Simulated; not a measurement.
All-electron atom: the gadolinium ion Gd2+ in [Xe] 4f7 5d1. Calculated with a radial shooting solver on a logarithmic mesh with Libxc functionals: scalar-relativistic Kohn-Sham, r2SCAN, spin-polarised, spherical densities, finite nucleus; open shells are filled with parallel spins first (spin-orbit coupling, left out, can overturn this in heavy ions); meta-GGA in the generalised Kohn-Sham scheme; Fermi nuclear charge, rms radius 5.1569 fm.

Local quantities along the radius. ELF = 1/(1 + alpha^2) is the electron localisation function; alpha = (tau - tau_W)/tau_unif compares the Pauli kinetic energy density with that of the uniform gas (summed over spins). tau is taken from the large components.

```
   r/bohr * ELF (the largest magnitude, 0.999, reaches the edge; | marks zero)
 0.002184 |                                                      *
 0.002542 |                                                      *
 0.002936 |                                                      *
 0.003391 |                                                      *
 0.003947 |                                                      *
 0.004559 |                                                      *
 0.005307 |                                                      *
 0.006129 |                                                      *
 0.007078 |                                                      *
  0.00824 |                                                      *
 0.009517 |                                                     *
  0.01099 |                                                     *
  0.01279 |                                                    *
  0.01478 |                                                  *
  0.01707 |                                              *
  0.01987 |                                      *
  0.02294 |                             *
   0.0265 |                     *
  0.03085 |                 *
  0.03562 |                  *
  0.04114 |                       *
   0.0479 |                               *
  0.05531 |                                     *
  0.06388 |                                        *
  0.07437 |                                       *
  0.08589 |                                  *
  0.09999 |                        *
   0.1155 |                  *
   0.1334 |                   *
   0.1552 |                           *
   0.1793 |                                    *
   0.2071 |                                        *
   0.2411 |                                      *
   0.2784 |                           *
   0.3215 |              *
   0.3743 |             *
   0.4323 |                         *
   0.4992 |                                     *
   0.5812 |                                       *
   0.6712 |                                    *
   0.7751 |                           *
   0.9024 |                  *
    1.042 |                 *
    1.204 |                        *
    1.401 |                                *
    1.618 |                                   *
    1.884 |                                *
    2.176 |                        *
    2.512 |             *
    2.925 |    *
    3.378 | *
    3.901 |*
    4.542 *
    5.245 *
    6.057 *
    7.052 *
    8.144 *
```

On this mesh the ELF has minima near r = 0.031, 0.12, 0.37, 1.0 bohr, which separate the shells, and maxima near 0.064 (0.74), 0.21 (0.74), 0.58 (0.73), 1.6 (0.66).

Run time: the run behind this took 0.25 s of wall time on one thread (processor not recorded).
